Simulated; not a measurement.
A set of 12 reactions (isomerisation), with CCSD(T)/CBS values in kJ/mol:

| reaction | ΔE |
| --- | --- |
| `[SiH3]O[CH](S)[InH2]` → `[CH3][In]([SH])[SiH2]O` | -271.6 |
| `CC1C[SiH2]S1` → `C[SiH2]C(C)=S` | 72.1 |
| `CN=C=C=O` → `C=C1OC1=N` | -9.5 |
| `N[C]1(F)[CH2][GeH2]1` → `C[N](C)[Ge][F]` | -270.9 |
| `CBCSC` → `CB(C)CS` | -61.2 |
| `CC1=C(O)C1` → `C=CCC=O` | -151.3 |
| `OCC[SiH2]Cl` → `C[Si](C)(O)Cl` | -256.1 |
| `S[SiH]1CC1` → `C=CS[SiH3]` | 8.5 |
| `C[CH](N)[GaH2]` → `CC[NH][GaH2]` | -89.3 |
| `C1=NCO[SiH2]1` → `OC1N=C1[SiH3]` | 236.8 |
| `S[SiH2][SiH2]CCl` → `C[SiH2]S[SiH2]Cl` | -242.9 |
| `C[S][Mg][OH]` → `C[O][Mg][SH]` | 26.0 |

Computed with an electronic-structure code on PBE0-D4/def2-TZVP structures; ΔE is electronic, products minus reactants. CCSD(T)/CBS adds triple-zeta CCSD(T) − MP2 to the extrapolated MP2 energy (def2 sets, frozen cores). DFT in def2-TZVPP. B3LYP here is the variant with VWN-RPA as its local correlation; programs differ in this. Elements past krypton have def2 core potentials. For Ga, Ge, In, Mg outer-core shells are correlated without core-valence functions, which leaves a few kJ/mol of doubt a bond. Scalar relativity is left out up to krypton. Each species was taken in one conformer, which may not be the lowest. Close contacts that the SMILES don't draw, and that count in the energies: S···B 2.35 Å in `CB(C)CS`; Ga···N 2.54 Å in `C[CH](N)[GaH2]`.

Question: Give the mean, mean absolute and largest difference (level minus CCSD(T)/CBS, kJ/mol) for: r2SCAN-D4, B3LYP-D4, ωB97M-V, B2PLYP, HF/def2-TZVPP, SCS-MP2/def2-TZVPP, CCSD/def2-TZVPP, CCSD(T)/def2-TZVPP, HF/def2-QZVPP, MP2/def2-QZVPP, SCS-MP2/def2-QZVPP, HF/CBS(def2), MP2/CBS(def2), CCSD/CBS(def2). (Estimate.)

Answer: the program gave:
| level | mean | mean absolute | largest |
| --- | --- | --- | --- |
| r2SCAN-D4 | 2.4 | 4.8 | 13.4 |
| B3LYP-D4 | -1.7 | 7.2 | -21.0 |
| ωB97M-V | 0.6 | 4.4 | -10.8 |
| B2PLYP | -2.1 | 4.8 | -13.6 |
| HF/def2-TZVPP | -7.8 | 13.9 | -27.0 |
| SCS-MP2/def2-TZVPP | -1.6 | 3.4 | -8.1 |
| CCSD/def2-TZVPP | -0.7 | 2.9 | -6.5 |
| CCSD(T)/def2-TZVPP | 0.4 | 3.8 | 5.9 |
| HF/def2-QZVPP | -8.1 | 14.6 | -27.5 |
| MP2/def2-QZVPP | -1.0 | 7.0 | -15.9 |
| SCS-MP2/def2-QZVPP | -1.9 | 3.5 | -9.3 |
| HF/CBS(def2) | -8.2 | 14.7 | -27.6 |
| MP2/CBS(def2) | -1.0 | 7.9 | -17.9 |
| CCSD/CBS(def2) | -1.0 | 2.4 | -7.4 |

The largest T1 diagnostic in the set is 0.018, for `CN=C=C=O` (customary mark 0.02).

CCSD(T)/CBS is a level of theory with its own doubt, and the functionals carry their triple-zeta basis error, so these figures describe this set and don't rank the functionals.

Wall times of runs on species here (8 to 14 atoms): PBE0-D4/def2-TZVPP single point (24 runs), 0.8 to 25 s each on 2 to 4 threads, plus one NVIDIA H100 GPU for 2 of the runs; B97M-V/def2-TZVPP single point (14 runs), 4.5 to 15 s each on 2 to 4 threads; MP2/def2-QZVPP single point (24 runs), 6 to 59 s each on 2 to 4 threads, plus one NVIDIA H100 GPU for 3 of the runs; PBE0-D4/def2-TZVP vibrational analysis (14 runs), 52 s to 5.7 min each on 2 to 4 threads, plus one NVIDIA H100 GPU for one of the runs. They ran on various AMD EPYC, Arm Neoverse and Intel Xeon processors (where recorded). Some hosts and some GPUs were shared, so the times are rough. The program was a development build.
